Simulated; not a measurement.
Reaction (formal exchange of groups at a C–As bond): `C[AsH]N[SiH3]` + `BC(=C)C` → `C=C(C)BC` + `[SiH3]N[AsH2]`

Computed with an electronic-structure code on PBE0-D4/def2-TZVP structures; ΔE is electronic, products minus reactants. CCSD(T)/CBS adds triple-zeta CCSD(T) − MP2 to the extrapolated MP2 energy (def2 sets, frozen cores). DFT in def2-TZVPP. For As outer-core shells are correlated without core-valence functions, which leaves a few kJ/mol of doubt a bond. Scalar relativity is left out up to krypton. One conformer a species, not always the lowest.

`C[AsH]N[SiH3]`:

Cartesian coordinates in Å:
```
C -0.515 0.453 1.873
As 0.022 -1.231 1.022
N 1.011 -0.540 -0.388
Si 0.330 0.187 -1.792
H -1.316 0.246 2.586
H 0.344 0.854 2.412
H -0.858 1.180 1.139
H -1.295 -1.406 0.258
H 1.900 -1.007 -0.482
H 1.427 0.757 -2.620
H -0.451 -0.760 -2.640
H -0.599 1.267 -1.369
```

`BC(=C)C`:

Cartesian coordinates in Å:
```
B -0.328 1.534 -0.012
C 0.084 0.054 0.102
C 1.002 -0.261 1.028
C -0.518 -0.997 -0.786
H -1.149 1.895 -0.807
H 0.180 2.341 0.711
H 1.351 -1.281 1.183
H 1.435 0.504 1.665
H -1.606 -1.019 -0.677
H -0.320 -0.774 -1.838
H -0.131 -1.995 -0.569
```

`C=C(C)BC`:

Z-matrix (Å, degrees):
```
C
C 1 1.501
H 1 1.094 2 111.0
H 1 1.094 2 111.0 3 -118.0
H 1 1.093 2 112.1 3 121.0
B 2 1.551 1 121.6 3 59.2
C 2 1.340 1 121.0 3 -120.8
C 6 1.559 2 124.7 1 0.6
H 6 1.203 2 116.8 1 179.6
H 7 1.085 2 120.8 1 -180.0
H 7 1.089 2 122.5 1 0.1
H 8 1.099 6 108.1 2 114.2
H 8 1.092 6 115.9 2 -6.9
H 8 1.096 6 110.9 2 -131.8
```

`[SiH3]N[AsH2]`:

Z-matrix (Å, degrees):
```
Si
N 1 1.720
H 1 1.487 2 108.3
H 1 1.491 2 112.7 3 120.6
H 1 1.487 2 109.5 3 -120.2
As 2 1.845 1 125.8 3 177.4
H 2 1.006 1 119.8 3 -18.8
H 6 1.528 2 96.8 1 -52.1
H 6 1.533 2 98.4 1 39.9
```

| level | ΔE (eV) |
| --- | --- |
| PBE-D4 | -0.33 |
| PBE0-D4 | -0.33 |
| ωB97X-V | -0.31 |
| B2PLYP | -0.29 |
| MP2/def2-TZVPP | -0.24 |
| MP2/def2-QZVPP | -0.25 |
| HF/CBS(def2) | -0.29 |
| MP2/CBS(def2) | -0.25 |

**Question.** What does CCSD(T)/CBS give? (Best estimate.)

**Answer.** The calculation gave: -0.28 eV. The listed levels differ from it by -0.05, -0.05, -0.03, -0.01, 0.04, 0.03, -0.01, 0.03 eV.

Largest T1 diagnostic among the species: 0.011.

CCSD(T)/CBS has its own doubt, a few kJ/mol and more with outer-core shells, so smaller differences from it don't rank the levels.

Wall-clock times of runs on species here (9 to 14 atoms): PBE-D4/def2-TZVPP single point (4 runs), 2.5 to 3.3 s each; PBE0-D4/def2-TZVPP single point (4 runs), 2.5 to 4.1 s each; wB97X-V/def2-TZVPP single point (4 runs), 7 to 12 s each; PBE0-D4/def2-TZVP relaxation (4 runs), 19 to 55 s each; CCSD(T)/def2-TZVPP single point (4 runs), 73 s to 3 min each; PBE0-D4/def2-TZVP vibrational analysis (3 runs), 2 to 3.5 min each. They ran on 2 to 4 threads of various Arm Neoverse and Intel Xeon processors. The hosts were shared, so the times are rough. The program was a development build.
